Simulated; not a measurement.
`C=C(F)C[SiH3]` + `OC1=CS1` → `[SiH3]OC1=CS1` + `C=C(C)F`  (ligand exchange at the Si–C bond)

Calculated with an electronic-structure code (gas phase, PBE0-D4/def2-TZVP geometries, no zero-point term in ΔE). CBS: MP2 limit from def2 TZ/QZ plus the TZ coupled-cluster correction, frozen cores. Functionals use def2-TZVPP. B3LYP here is the variant with VWN-RPA as its local correlation; programs differ in this. One conformer a species, not always the lowest.

`C=C(F)C[SiH3]`:

Cartesian coordinates in Å:
```
C 0.092 1.949 0.772
C -0.216 1.052 -0.149
F -1.381 1.169 -0.818
C 0.544 -0.146 -0.570
Si -0.268 -1.772 -0.040
H 1.025 1.871 1.312
H -0.580 2.766 0.996
H 1.549 -0.112 -0.143
H 0.645 -0.154 -1.660
H -1.631 -1.896 -0.613
H 0.569 -2.901 -0.527
H -0.348 -1.826 1.442
```

`OC1=CS1`:

Cartesian coordinates in Å:
```
O 0.600 0.578 -1.295
C 0.308 -0.017 -0.161
C -0.509 -0.295 0.785
S 1.208 -1.056 0.954
H -0.172 1.068 -1.607
H -1.434 -0.278 1.325
```

`[SiH3]OC1=CS1`:

Z-matrix (Å, degrees):
```
Si
O 1 1.687
H 1 1.481 2 109.3
H 1 1.479 2 109.2 3 121.8
H 1 1.477 2 103.5 3 -118.5
C 2 1.302 1 123.0 3 -75.9
S 6 1.806 2 137.3 1 -16.2
C 6 1.276 2 149.8 1 165.1
H 8 1.072 6 155.9 2 -1.5
```

`C=C(C)F`:

```xyz
9

C     1.266   -0.555    0.280
C     0.060   -0.052    0.474
C    -0.919    0.421   -0.531
F    -0.408    0.078    1.731
H     1.880   -0.863    1.116
H     1.651   -0.663   -0.723
H    -1.850   -0.146   -0.448
H    -1.159    1.474   -0.359
H    -0.522    0.307   -1.538
```

| level | ΔE (kJ/mol) |
| --- | --- |
| PBE-D4 | -87.6 |
| r2SCAN-D4 | -97.4 |
| PBE0-D4 | -90.5 |
| B3LYP-D4 | -102.9 |
| r2SCAN | -97.5 |
| CCSD/def2-TZVPP | -101.3 |
| SCS-MP2/def2-QZVPP | -106.8 |
| HF/CBS(def2) | -116.6 |

Task: What does CCSD(T)/CBS give? (Estimate.)

Result: The calculation gave: -100.9 kJ/mol. The listed levels differ from it by 13.3, 3.5, 10.4, -2.0, 3.4, -0.4, -5.9, -15.7 kJ/mol.

Largest T1 diagnostic among the species: 0.013.

In def2-TZVPP, CCSD(T) changes the Hartree–Fock value by +15.0 kJ/mol (the triples alone add +1.3 kJ/mol) and MP2 changes it by +12.3 kJ/mol.

CCSD(T)/CBS has its own doubt, a few kJ/mol and more with outer-core shells, so smaller differences from it don't rank the levels.

Wall-clock times of runs on species here (6 to 12 atoms): PBE-D4/def2-TZVPP single point (4 runs), 1.3 to 3.1 s each; PBE0-D4/def2-TZVPP single point (4 runs), 1.4 to 3 s each; r2SCAN-D4/def2-TZVPP single point (4 runs), 2.5 to 4.9 s each; MP2/def2-QZVPP single point (4 runs), 9.5 to 25 s each; PBE0-D4/def2-TZVP vibrational analysis (2 runs), 53 to 61 s each; CCSD(T)/def2-TZVPP single point (4 runs), 29 s to 3.1 min each. They ran on 2 to 4 threads of Arm Neoverse V1. The hosts were shared with other jobs. The program was a development build.
